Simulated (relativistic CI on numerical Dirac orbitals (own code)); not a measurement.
## Md XL: q coefficients and field-shift factors

Method of calculation: Dirac-Coulomb-Breit CI, KLI orbitals optimised for each configuration, derivatives by finite differences, unscaled Slater integrals, QED left out (own radial code, finite nucleus).

Configuration list (outside the closed core [Kr] 4d10): 4f¹⁴5s², 4f¹⁴5s5p, 4f¹⁴5p², 4f¹⁴5s5d, 4f¹⁴5s5f, 4f¹⁴5d², 4f¹²5s²5p², 4f¹⁴5p5d. Levels of other configurations are missing.

With x = (α/α₀)² − 1 an excitation energy changes as ω = ω₀ + qx; K = 2q/ω₀ is the relative enhancement. Terms are leading LS components, so labels can repeat. The field-shift factor is F = δν/δ⟨r²⟩ for the transition from the lowest level.

Lowest level 4f¹⁴5s² ¹S0.

```
        Level  ω₀ (cm⁻¹)   q (cm⁻¹)  F (GHz/fm²)
4f¹⁴5s5p ³P°0     640020     183000        -8410
4f¹⁴5s5p ³P°1     691089     200300        -8450
  4f¹⁴5p² ³P0    1448299     401800       -16900
4f¹⁴5s5p ³P°2    1749238   1.88e+06        -9980
4f¹⁴5s5p ¹P°1    1849948   1.86e+06        -9880
  4f¹⁴5p² ³P1    2508921  2.073e+06       -18400
  4f¹⁴5p² ¹D2    2519407   2.07e+06       -18200
 4f¹⁴5s5d ³D1    2879555   1.94e+06        -9890
 4f¹⁴5s5d ³D2    2905339  1.948e+06       -10000
 4f¹⁴5s5d ³D3    3079754  2.155e+06        -9880
 4f¹⁴5s5d ¹D2    3127814  2.161e+06       -10100
4f¹⁴5p5d ³F°2    3557105  2.146e+06       -18400
  4f¹⁴5p² ³P2    3632751   3.72e+06       -19700
4f¹⁴5p5d ³D°1    3660524  2.133e+06       -18400
  4f¹⁴5p² ¹S0    3681301  3.745e+06       -19900
4f¹⁴5p5d ³P°2    3813006  2.353e+06       -18400
4f¹⁴5p5d ³F°3    3815010  2.356e+06       -18300
4f¹⁴5s5f ³F°3    4414926  2.229e+06       -10200
4f¹⁴5s5f ³F°2    4418834  2.164e+06        -9850
4f¹⁴5s5f ³F°4    4465478   2.23e+06        -9900
4f¹⁴5s5f ¹F°3    4487891  2.269e+06       -10200
4f¹⁴5p5d ³D°2    4703256  3.811e+06       -19800
4f¹⁴5p5d ³P°0    4720579  3.817e+06       -19900
```

At this charge energies of transitions that change n are usually good to better than 1 %, and those within a shell (Δn = 0) to a few per cent.

Question: Which transition from the lowest level has the largest |K|?

Answer: 4f¹⁴5s5p ³P°2 at 1749238 cm⁻¹, K = 2.15.
